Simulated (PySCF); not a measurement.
Ag, charge +1, singlet (core potentials on Ag).

The PySCF input:
```python
from pyscf import gto, scf, dft

mol = gto.M(
    atom='''
Ag    0.00000000    0.00000000    0.00000000
''',
    basis='def2-svpd',
    ecp={'Ag': 'def2-svpd'},
    charge=1,
    verbose=4,
)

mf = dft.RKS(mol)
mf.xc = 'blyp'
mf = mf.density_fit(auxbasis='def2-universal-jkfit')
mf.kernel()
```

Predict the number of basis functions from DF-BLYP/def2-SVPD (PySCF).

34

What total energy does DF-BLYP/def2-SVPD give?

-146.6104 Eh

Give the HOMO energy at the level DF-BLYP/def2-SVPD.

-15.54 eV

What is the computed HOMO-LUMO gap (DF-BLYP/def2-SVPD)?

4.04 eV
